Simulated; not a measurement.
`BN[SiH2]C` + silanol → `BO[SiH3]` + `C[SiH2]N` at 298.15 K and 1 bar (ligand exchange at a B–N bond).

Gas-phase electronic energies from the program, PBE0-D4/def2-TZVP geometries. CBS: MP2 limit from def2 TZ/QZ plus the TZ coupled-cluster correction, frozen cores. This one scheme is used for every species. Each species was taken in one conformer, which may not be the lowest.

| species | CCSD(T)/CBS energy (Eh) | H − E (kJ/mol) | S (J/(mol·K)) |
| --- | --- | --- | --- |
| `BN[SiH2]C` | -411.50828 | 262.7 | 332.6 |
| `O[SiH3]` | -366.69042 | 113.6 | 257.8 |
| `BO[SiH3]` | -392.11480 | 149.0 | 292.2 |
| `C[SiH2]N` | -386.08232 | 225.7 | 304.4 |

H − E and S are ideal-gas, rigid-rotor, harmonic terms from PBE0-D4/def2-TZVP, for one conformer and one mirror image of each species. 1 Eh = 2625.50 kJ/mol, R = 8.31446 J/(mol·K).

Question: By hand: ΔE, ΔH, ΔS and ΔG.

Answer: ΔE = (-392.11480) + (-386.08232) − (-411.50828) − (-366.69042) = 0.00158 Eh = 4.1 kJ/mol. Δ(H − E) = 149.0 + 225.7 − 262.7 − 113.6 = -1.6, so ΔH = 2.5 kJ/mol. ΔS = 292.2 + 304.4 − 332.6 − 257.8 = 6.2 J/(mol·K). ΔG = 2.5 − 298.15 × (6.2)/1000 = 0.7 kJ/mol.

Question: By hand: the equilibrium constant, and the temperature at which ΔG would vanish if ΔH and ΔS stayed fixed.

Answer: log₁₀ K = −ΔG/(RT ln 10) = -0.1. ΔG = 0 at ΔH/ΔS = 403 K, though so small a ΔH makes that figure unsure.

TΔS isn't small against ΔH here. The sign of ΔG lies within the doubt. A doubt of 5 kJ/mol in ΔE shifts log₁₀ K by 0.9 here. Other conformers and mirror images would add mixing entropy, several J/(mol·K) or more a flexible species. Modes under 60 cm⁻¹, often nearly free rotors, make the harmonic entropy too high. These are equilibria of isolated gas molecules and say nothing of rates. Largest T1 diagnostic: 0.013 (customary marks: 0.02 for closed shells, 0.045 for open ones).

Wall times of runs on species here (6 to 12 atoms): PBE0-D4/def2-TZVP relaxation (4 runs), 6 to 37 s each; PBE0-D4/def2-TZVP vibrational analysis (4 runs), 22 s to 3.8 min each. They ran on 2 to 4 threads of Arm Neoverse V2 (where recorded). Some hosts were shared, so the times are rough. The program was a development build.
